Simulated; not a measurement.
Values are calculated unless marked as measured or tabulated.
Q: Isoelectronic series with 38 electrons, each ion in its NIST ground configuration. Code: a radial shooting solver on a logarithmic mesh with Libxc functionals. Model: Dirac Kohn-Sham, PBE, spin-unpolarised, spherical densities, finite nucleus; open shells are shared between the two j in proportion to 2j + 1; Fermi nuclear charge, rms radius of each element as measured or else 0.836 A^(1/3) + 0.57 fm. Total energies (hartree) and mean radii <r> (bohr) (* marks an orbital that is empty in some or all of the ions):

| ion | configuration | E (hartree) | 5s1/2* | 4p3/2 |
|---|---|---|---|---|
| Sr | [Kr] 5s2 | -3179.76593 | 4.333 | 1.579 |
| Xe16+ | [Kr] 4d2 | -7353.86578 | 1.256 | 0.7070 |
| Sm24+ | [Kr] 4d2 | -10175.7502 | 0.9594 | 0.5596 |
| Yb32+ | [Kr] 4d2 | -13525.5165 | 0.7762 | 0.4635 |
| Pt40+ | [Kr] 4d2 | -17444.5876 | 0.6496 | 0.3953 |
| Rn48+ | [Kr] 4d2 | -21988.4566 | 0.5559 | 0.3442 |
| Pu56+ | [Kr] 4d2 | -27233.9770 | 0.4830 | 0.3044 |
| No64+ | [Kr] 4d2 | -33291.6322 | 0.4241 | 0.2724 |
| Ds72+ | [Kr] 4d2 | -40318.9986 | 0.3748 | 0.2460 |

Estimate the row of Pd8+ ([Kr] 4d2).

A: E (hartree) -5029.08823; 5s1/2* 1.852; 4p3/2 0.9686.

Cost: 10 timed runs behind this needed 0.11 to 0.12 s of wall time each (median 0.11 s), on one thread (processor not recorded).
